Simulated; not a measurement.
The numbers below are computed, except where a source is named.
Am I, configuration [Rn] 5f7 7s2. Level of theory: Dirac Kohn-Sham, PBE, spin-unpolarised, spherical densities, finite nucleus; open shells fill j = l - 1/2 first; Fermi nuclear charge, rms radius 5.9048 fm (a radial shooting solver on a logarithmic mesh with Libxc functionals).

Normalised radial functions P(r) = r R(r) (large component), r in bohr:

r	6s1/2	6p1/2	7s1/2
0.001635	0.0972	0.0200	0.0286
0.001918	0.1052	0.0233	0.0309
0.002251	0.1131	0.0271	0.0333
0.002642	0.1205	0.0317	0.0355
0.0031	0.1271	0.0372	0.0374
0.003638	0.1323	0.0436	0.0389
0.00427	0.1354	0.0512	0.0398
0.005051	0.1357	0.0606	0.0399
0.005927	0.1322	0.0711	0.0389
0.006956	0.1239	0.0832	0.0364
0.008162	0.1098	0.0968	0.0323
0.009579	0.0889	0.1119	0.0262
0.01124	0.0607	0.1279	0.0179
0.01319	0.0250	0.1442	0.0073
0.01548	-0.0175	0.1595	-0.0052
0.01817	-0.0649	0.1719	-0.0191
0.02149	-0.1158	0.1790	-0.0341
0.02522	-0.1596	0.1767	-0.0470
0.02959	-0.1913	0.1621	-0.0563
0.03473	-0.2024	0.1315	-0.0596
0.04075	-0.1847	0.0828	-0.0543
0.04782	-0.1325	0.0164	-0.0389
0.05612	-0.0464	-0.0629	-0.0136
0.06586	0.0634	-0.1448	0.0188
0.07729	0.1760	-0.2128	0.0519
0.09143	0.2631	-0.2468	0.0774
0.1073	0.2813	-0.2236	0.0826
0.1259	0.2122	-0.1363	0.0621
0.1478	0.0578	0.0060	0.0164
0.1734	-0.1439	0.1699	-0.0430
0.2035	-0.3219	0.3021	-0.0951
0.2388	-0.3944	0.3444	-0.1155
0.2802	-0.3059	0.2597	-0.0881
0.3288	-0.0639	0.0556	-0.0156
0.389	0.2643	-0.2194	0.0811
0.4565	0.5091	-0.4355	0.1505
0.5357	0.5619	-0.5076	0.1598
0.6286	0.3704	-0.3841	0.0947
0.7377	-0.0157	-0.0867	-0.0263
0.8657	-0.4653	0.2962	-0.1569
1.016	-0.8303	0.6497	-0.2442
1.192	-1.0126	0.8812	-0.2510
1.399	-0.9944	0.9505	-0.1687
1.655	-0.8156	0.8656	-0.0078
1.942	-0.5799	0.6893	0.1770
2.279	-0.3569	0.4842	0.3507
2.675	-0.1895	0.3005	0.4810
3.139	-0.0860	0.1641	0.5507
3.683	-0.0329	0.0782	0.5568
4.322	-0.0104	0.0320	0.5059
5.072	-0.0026	0.0110	0.4135
5.952	-0.0005	0.0030	0.3035
7.041	-0.0001	0.0006	0.1951
8.263	0.0000	0.0001	0.1133
9.697	0.0000	0.0000	0.0572
11.38	0.0000	0.0000	0.0246
13.35	0.0000	0.0000	0.0089

6s1/2: eigenvalue -50.157 eV, 5 radial nodes at r = 0.0145, 0.0602, 0.155, 0.340, 0.734 bohr, <r> = 1.39 bohr, 90 % of the charge inside 1.98 bohr. 6p1/2: eigenvalue -30.749 eV, 4 radial nodes at r = 0.0495, 0.147, 0.341, 0.766 bohr, <r> = 1.56 bohr, 90 % of the charge inside 2.26 bohr. 7s1/2: eigenvalue -3.866 eV, 6 radial nodes at r = 0.0145, 0.0602, 0.155, 0.338, 0.715, 1.67 bohr, <r> = 4.09 bohr, 90 % of the charge inside 6.06 bohr.

The calculation behind this needed 0.2 s of wall time on one thread of Arm Neoverse V2. The host was shared, so the time is rough.
